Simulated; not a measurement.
Results of a calculation; reference values are marked as such.
Np, 93 electrons, occupied as [Rn] 5f4 7s2 7p1 (not the ground configuration). Code: a radial shooting solver on a logarithmic mesh with Libxc functionals. Model: scalar-relativistic Kohn-Sham, MS2 meta-GGA, spin-polarised, spherical densities, finite nucleus; open shells are filled with parallel spins first (spin-orbit coupling, left out, can overturn this in heavy ions); meta-GGA in the generalised Kohn-Sham scheme; Fermi nuclear charge, rms radius 5.7436 fm.

Local quantities along the radius. ELF = 1/(1 + alpha^2) is the electron localisation function; alpha = (tau - tau_W)/tau_unif compares the Pauli kinetic energy density with that of the uniform gas (summed over spins). tau is taken from the large components.

```
   r/bohr * ELF (the largest magnitude, 1, reaches the edge; | marks zero)
0.0006361 |                                                      *
 0.000883 |                                                      *
 0.001226 |                                                      *
 0.001715 |                                                      *
 0.002381 |                                                      *
 0.003305 |                                                      *
 0.004625 |                                                      *
 0.006421 |                                                     *
 0.008913 |                                                 *
  0.01247 |                                  *
  0.01731 |                  *
  0.02404 |                      *
  0.03363 |                                     *
  0.04669 |                                      *
  0.06481 |                     *
   0.0907 |                         *
   0.1259 |                                      *
   0.1748 |                    *
   0.2446 |                           *
   0.3395 |                                      *
   0.4713 |                  *
   0.6595 |                               *
   0.9156 |                            *
    1.271 |                      *
    1.779 |                              *
    2.469 |            *
    3.427 |            *
    4.796 |                                     *
    6.658 |                       *
    9.242 |    *
    12.93 *
```

On this mesh the ELF has minima near r = 0.020, 0.077, 0.21, 0.47, 1.1, 2.9 bohr, which separate the shells, and maxima near 0.039 (0.74), 0.13 (0.71), 0.34 (0.70), 0.77 (0.64), 1.8 (0.57), 4.8 (0.68).

Time and hardware: the run behind this took 0.37 s of wall time on one thread (processor not recorded).
